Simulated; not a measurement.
**Nudged elastic band run: Cl2H2InO2**

input.yaml

```yaml
crystal:
  periodic: [false, false, false]
  atoms:
    - { symbol: In, position_ang: [0.082343, -0.242745, 0.503868] }
    - { symbol: Cl, position_ang: [-0.712137, 1.544542, 2.100331] }
    - { symbol: O, position_ang: [1.986181, 0.024549, 0.029922] }
    - { symbol: H, position_ang: [2.154534, -0.235428, -0.884192] }
    - { symbol: O, position_ang: [-1.358382, -0.944993, -0.666413] }
    - { symbol: H, position_ang: [-2.20353, -0.986432, -0.202979] }
    - { symbol: Cl, position_ang: [-0.158809, -0.958093, 2.913063] }
magnetization:
  spin_polarized: true
  initial_magnetization: 1
basis:
  gaussian: { orbitals: def2-SVP }
hamiltonian:
  xc: pbe0
neb:
  order_check: false
  images: 7
  f_tol: 0.05
  max_iterations: 38
  final_atoms:
    - { symbol: In, position_ang: [-0.00233133, -0.34056778, 0.24835627] }
    - { symbol: Cl, position_ang: [0.08570793, -0.97240432, 2.71069721] }
    - { symbol: O, position_ang: [1.81190055, -0.15882626, -0.51344283] }
    - { symbol: H, position_ang: [2.42929895, 0.15775447, 0.1568414] }
    - { symbol: O, position_ang: [-1.62508913, -1.01390782, -0.65425051] }
    - { symbol: H, position_ang: [-2.38924025, -0.98507087, -0.0656608] }
    - { symbol: Cl, position_ang: [-0.52004671, 1.51442258, 1.91105927] }
  initial_path:
    images:
      - { positions_ang: [[0.082343, -0.242745, 0.503868], [-0.712137, 1.544542, 2.100331], [1.986181, 0.024549, 0.029922], [2.154534, -0.235428, -0.884192], [-1.358382, -0.944993, -0.666413], [-2.20353, -0.986432, -0.202979], [-0.158809, -0.958093, 2.913063]] }
      - { positions_ang: [[0.06196217, -0.18609493, 0.37607135], [-0.60338965, 1.17477391, 2.24200729], [1.93426534, 0.09971547, -0.18600507], [2.18772791, -0.31254332, -0.89069072], [-1.41159781, -0.81321493, -0.78962897], [-2.12992419, -1.07678273, -0.39130776], [-0.24884378, -0.68445349, 3.43315388]] }
      - { positions_ang: [[0.04158134, -0.12944485, 0.24827471], [-0.49464229, 0.80500583, 2.38368358], [1.88234969, 0.17488194, -0.40193214], [2.22092182, -0.38965863, -0.89718944], [-1.46481362, -0.68143686, -0.91284495], [-2.05631838, -1.16713345, -0.57963652], [-0.33887856, -0.41081398, 3.95324476]] }
      - { positions_ang: [[0.02120051, -0.07279478, 0.12047806], [-0.38589494, 0.43523774, 2.52535987], [1.83043403, 0.25004841, -0.61785921], [2.25411573, -0.46677395, -0.90368816], [-1.51802944, -0.54965879, -1.03606092], [-1.98271256, -1.25748418, -0.76796528], [-0.42891333, -0.13717447, 4.47333565]] }
      - { positions_ang: [[0.00081968, -0.0161447, -0.00731859], [-0.27714759, 0.06546965, 2.66703616], [1.77851838, 0.32521489, -0.83378628], [2.28730965, -0.54388926, -0.91018688], [-1.57124525, -0.41788071, -1.1592769], [-1.90910675, -1.3478349, -0.95629403], [-0.51894811, 0.13646504, 4.99342653]] }
      - { positions_ang: [[3.192e-05, -0.09725047, 0.05660012], [-0.18643371, -0.19399884, 2.67795142], [1.78686392, 0.2042046, -0.75370042], [2.32280697, -0.36847833, -0.64342981], [-1.58470622, -0.56688749, -1.0330203], [-2.02914013, -1.25714389, -0.73363573], [-0.51922276, 0.48095443, 4.22283471]] }
      - { positions_ang: [[-0.00075583, -0.17835624, 0.12051884], [-0.09571983, -0.45346733, 2.68886668], [1.79520946, 0.08319431, -0.67361456], [2.3583043, -0.1930674, -0.37667274], [-1.59816719, -0.71589426, -0.9067637], [-2.1491735, -1.16645288, -0.51097742], [-0.51949741, 0.82544381, 3.4522429]] }
      - { positions_ang: [[-0.00154358, -0.25946201, 0.18443755], [-0.00500595, -0.71293582, 2.69978195], [1.803555, -0.03781598, -0.59352869], [2.39380162, -0.01765647, -0.10991567], [-1.61162816, -0.86490104, -0.78050711], [-2.26920687, -1.07576188, -0.28831911], [-0.51977206, 1.1699332, 2.68165108]] }
      - { positions_ang: [[-0.00233133, -0.34056778, 0.24835627], [0.08570793, -0.97240432, 2.71069721], [1.81190055, -0.15882626, -0.51344283], [2.42929895, 0.15775447, 0.1568414], [-1.62508913, -1.01390782, -0.65425051], [-2.38924025, -0.98507087, -0.0656608], [-0.52004671, 1.51442258, 1.91105927]] }
```

Command:

```bash
$ dft run input.yaml --threads 4 --pin off --max-ram 5120MiB --backend cpu --events-out ev --progress --plain --runs-dir out
```

Output, in part (warnings, iteration lines):

```
NEB end point (image 0): max|allowed force component| = 7.743e-3 eV/Å (the criterion of neb.relax_end_points is 1.000e-2)
NEB end point (image 8): max|allowed force component| = 2.141e-2 eV/Å (the criterion of neb.relax_end_points is 1.000e-2)
NEB iter   1: max|band force component| = 3.277e1 eV/Å  barrier→ = 13.0895 eV  barrier← = 13.1175 eV  Δτ_max = 0.2000 Å  (425 SCF iters)
NEB iter   2: max|band force component| = 5.622e0 eV/Å  barrier→ = 3.7383 eV  barrier← = 3.7663 eV  Δτ_max = 0.2000 Å  (305 SCF iters)
NEB iter   3: max|band force component| = 2.637e0 eV/Å  barrier→ = 2.8171 eV  barrier← = 2.8451 eV  Δτ_max = 0.1989 Å  (293 SCF iters)
NEB iter   4: max|band force component| = 1.884e0 eV/Å  barrier→ = 2.4373 eV  barrier← = 2.4652 eV  Δτ_max = 0.1890 Å  (320 SCF iters)
NEB iter   5: max|band force component| = 4.273e1 eV/Å  barrier→ = 9.1142 eV  barrier← = 9.1422 eV  Δτ_max = 0.1006 Å  (336 SCF iters)
NEB iter   6: max|band force component| = 2.026e1 eV/Å  barrier→ = 5.0094 eV  barrier← = 5.0373 eV  Δτ_max = 0.2000 Å  (310 SCF iters)
NEB iter   7: max|band force component| = 8.992e0 eV/Å  barrier→ = 2.8700 eV  barrier← = 2.8979 eV  Δτ_max = 0.1989 Å  (328 SCF iters)
NEB iter   8: max|band force component| = 2.307e0 eV/Å  barrier→ = 1.0797 eV  barrier← = 1.1077 eV  Δτ_max = 0.2000 Å  (324 SCF iters)
NEB iter   9: max|band force component| = 4.068e0 eV/Å  barrier→ = 1.1204 eV  barrier← = 1.1484 eV  Δτ_max = 0.1022 Å  (349 SCF iters)
NEB iter  10: max|band force component| = 2.006e0 eV/Å  barrier→ = 0.8655 eV  barrier← = 0.8935 eV  Δτ_max = 0.2000 Å  (338 SCF iters)
NEB iter  11: max|band force component| = 1.188e0 eV/Å  barrier→ = 0.8699 eV  barrier← = 0.8978 eV  Δτ_max = 0.2000 Å  (319 SCF iters)
NEB iter  12: max|band force component| = 6.667e-1 eV/Å  barrier→ = 0.8686 eV  barrier← = 0.8966 eV  Δτ_max = 0.2000 Å  (317 SCF iters)
NEB iter  13: max|band force component| = 5.386e-1 eV/Å  barrier→ = 0.8460 eV  barrier← = 0.8740 eV  Δτ_max = 0.2000 Å  (306 SCF iters)
NEB iter  14: max|band force component| = 2.345e-1 eV/Å  barrier→ = 0.8279 eV  barrier← = 0.8559 eV  CI = image 3  Δτ_max = 0.2000 Å  (314 SCF iters)
NEB iter  15: max|band force component| = 2.923e-1 eV/Å  barrier→ = 0.8135 eV  barrier← = 0.8415 eV  CI = image 3  Δτ_max = 0.1010 Å  (326 SCF iters)
NEB iter  16: max|band force component| = 2.567e-1 eV/Å  barrier→ = 0.8036 eV  barrier← = 0.8316 eV  CI = image 3  Δτ_max = 0.1008 Å  (295 SCF iters)
NEB iter  17: max|band force component| = 1.653e-1 eV/Å  barrier→ = 0.7927 eV  barrier← = 0.8207 eV  CI = image 3  Δτ_max = 0.1006 Å  (291 SCF iters)
NEB iter  18: max|band force component| = 1.462e-1 eV/Å  barrier→ = 0.7814 eV  barrier← = 0.8094 eV  CI = image 3  Δτ_max = 0.2000 Å  (287 SCF iters)
NEB iter  19: max|band force component| = 2.085e-1 eV/Å  barrier→ = 0.7578 eV  barrier← = 0.7857 eV  CI = image 3  Δτ_max = 0.1004 Å  (281 SCF iters)
NEB iter  20: max|band force component| = 2.328e-1 eV/Å  barrier→ = 0.7445 eV  barrier← = 0.7725 eV  CI = image 3  Δτ_max = 0.1005 Å  (287 SCF iters)
NEB iter  21: max|band force component| = 3.044e-1 eV/Å  barrier→ = 0.7314 eV  barrier← = 0.7594 eV  CI = image 3  Δτ_max = 0.1005 Å  (287 SCF iters)
NEB iter  22: max|band force component| = 3.428e-1 eV/Å  barrier→ = 0.7156 eV  barrier← = 0.7435 eV  CI = image 3  Δτ_max = 0.2000 Å  (291 SCF iters)
NEB iter  23: max|band force component| = 4.578e-1 eV/Å  barrier→ = 0.6754 eV  barrier← = 0.7034 eV  CI = image 3  Δτ_max = 0.2000 Å  (287 SCF iters)
NEB iter  24: max|band force component| = 5.308e-1 eV/Å  barrier→ = 0.6243 eV  barrier← = 0.6522 eV  CI = image 3  Δτ_max = 0.1007 Å  (281 SCF iters)
NEB iter  25: max|band force component| = 3.778e-1 eV/Å  barrier→ = 0.5966 eV  barrier← = 0.6245 eV  CI = image 3  Δτ_max = 0.1014 Å  (276 SCF iters)
NEB iter  26: max|band force component| = 3.004e-1 eV/Å  barrier→ = 0.5966 eV  barrier← = 0.6246 eV  CI = image 3  Δτ_max = 0.1005 Å  (280 SCF iters)
NEB iter  27: max|band force component| = 3.029e-1 eV/Å  barrier→ = 0.6220 eV  barrier← = 0.6500 eV  CI = image 3  Δτ_max = 0.1006 Å  (270 SCF iters)
NEB iter  28: max|band force component| = 3.458e-1 eV/Å  barrier→ = 0.6069 eV  barrier← = 0.6349 eV  CI = image 3  Δτ_max = 0.2000 Å  (271 SCF iters)
NEB iter  29: max|band force component| = 4.060e-1 eV/Å  barrier→ = 0.5721 eV  barrier← = 0.6000 eV  CI = image 3  Δτ_max = 0.2000 Å  (263 SCF iters)
NEB iter  30: max|band force component| = 4.456e-1 eV/Å  barrier→ = 0.5266 eV  barrier← = 0.5546 eV  CI = image 3  Δτ_max = 0.1978 Å  (266 SCF iters)
NEB iter  31: max|band force component| = 1.377e0 eV/Å  barrier→ = 0.4603 eV  barrier← = 0.4883 eV  CI = image 6  Δτ_max = 0.1836 Å  (260 SCF iters)
NEB iter  32: max|band force component| = 6.793e-1 eV/Å  barrier→ = 0.4603 eV  barrier← = 0.4882 eV  CI = image 6  Δτ_max = 0.2000 Å  (266 SCF iters)
NEB iter  33: max|band force component| = 9.429e-1 eV/Å  barrier→ = 0.4603 eV  barrier← = 0.4883 eV  CI = image 6  Δτ_max = 0.0995 Å  (267 SCF iters)
NEB iter  34: max|band force component| = 8.131e-1 eV/Å  barrier→ = 0.4603 eV  barrier← = 0.4883 eV  CI = image 6  Δτ_max = 0.2000 Å  (252 SCF iters)
NEB iter  35: max|band force component| = 5.991e-1 eV/Å  barrier→ = 0.4603 eV  barrier← = 0.4883 eV  CI = image 6  Δτ_max = 0.1994 Å  (242 SCF iters)
NEB iter  36: max|band force component| = 3.728e-1 eV/Å  barrier→ = 0.4603 eV  barrier← = 0.4883 eV  CI = image 6  Δτ_max = 0.1972 Å  (251 SCF iters)
NEB iter  37: max|band force component| = 1.516e-1 eV/Å  barrier→ = 0.4603 eV  barrier← = 0.4883 eV  CI = image 6  Δτ_max = 0.0415 Å  (253 SCF iters)
NEB iter  38: max|band force component| = 8.576e-2 eV/Å  barrier→ = 0.4604 eV  barrier← = 0.4883 eV  CI = image 6  Δτ_max = 0.0940 Å  (251 SCF iters)
Error: NEB band did not converge after 38 iterations: max|band force component| = 8.58e-2 eV/Å (threshold 5.0e-2); raise `neb.max_iterations` in a new run, which can start from the last band evaluated (`neb.initial_path`, with `crystal.atoms` and `neb.final_atoms` set to its first and last images), …
```

It did not converge within its limit. The band didn't meet its force threshold, so its energies are provisional: the largest band force was still 0.09 eV/Å, and over the last iterations the top stayed at 0.46 eV.

Final band:

```csv
image,path coordinate (Å),energy (eV)
0,0.00,0.00
1,0.80,0.03
2,1.59,-0.01
3,2.39,0.02
4,3.19,0.23
5,3.98,0.44
6,4.78,0.46
7,6.29,0.25
8,7.80,-0.03
```

Time of the run: 17 min on 4 threads of AMD EPYC 7R43 64-Core Processor (Zen 3) (shared host), peak memory 0.41 GiB.
